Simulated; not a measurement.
Reactions of BBrClH₃Si, SMILES `B[SiH](Cl)Br`.

Computed with an electronic-structure code on PBE0-D4/def2-TZVP structures; ΔE is electronic, products minus reactants. CCSD(T)/CBS adds triple-zeta CCSD(T) − MP2 to the extrapolated MP2 energy (def2 sets, frozen cores). This one scheme is used for every species, atoms too. DFT in def2-TZVPP. No spin–orbit coupling; open shells (•) take unrestricted orbitals. Spin–orbit coupling would lower the free atoms: a little for B, Cl, Si; clearly for Br. Elements past krypton have def2 core potentials. Bonds to Br, Sn are less sure, by a few kJ/mol each and by 10 to 20 or more in all where they break to atoms, as the def2 sets lack core-valence functions. Scalar relativity is left out up to krypton. Each species was taken in one conformer, which may not be the lowest. Close contacts that the SMILES don't draw, and that count in the energies: Br···B 2.50 Å in `B[SiH](Cl)Br`.

```tsv
reaction	r2SCAN-D4 (kcal/mol)	ωB97M-V (kcal/mol)
`B[SiH](Cl)Br` + `[SnH4]` → `B[SiH](Cl)[SnH3]` + HBr	14.0	15.8
`B[SiH](Cl)Br` + `CNBN` → `BNBNC` + `Cl[SiH2]Br`	-31.1	-33.8
`B[SiH](Cl)Br` + `C=C` → `C=C[SiH](Cl)Br` + BH₃	-3.3	-6.3
`B[SiH](Cl)Br` + `N#COCN` → `N[SiH](Cl)Br` + `BCOC#N`	-26.5	-30.1
`B[SiH](Cl)Br` → B• + Br• + Cl• + 3 H• + Si•	513.9	508.5
`B[SiH](Cl)Br` + `O[SiH3]` → `B[SiH](Cl)O[SiH3]` + HBr	-3.0	-5.0
`B[SiH](Cl)Br` + `[AlH2][SH]` → `B[S][AlH2]` + `Cl[SiH2]Br`	-22.2	-23.9
```

Problem. Give the CCSD(T)/CBS values in the same order. (Best estimate.)

Solution. The calculation gave: 13.7, -34.1, -6.6, -30.2, 506.9, -5.7, -24.6 kcal/mol.

Largest T1 diagnostic: 0.014, for B•.

Wall-clock times of runs on species here (2 to 13 atoms): PBE0-D4/def2-TZVPP single point (17 runs), 0.45 to 5.5 s each; B97M-V/def2-TZVPP single point (17 runs), 1.1 to 14 s each; PBE0-D4/def2-TZVP relaxation (17 runs), 2 s to 3 min each; PBE0-D4/def2-TZVP vibrational analysis (17 runs), 3.5 s to 4.3 min each. They ran on 2 to 4 threads of various AMD EPYC, Arm Neoverse and Intel Xeon processors (where recorded). Some hosts were shared, so the times are rough. The program was a development build.
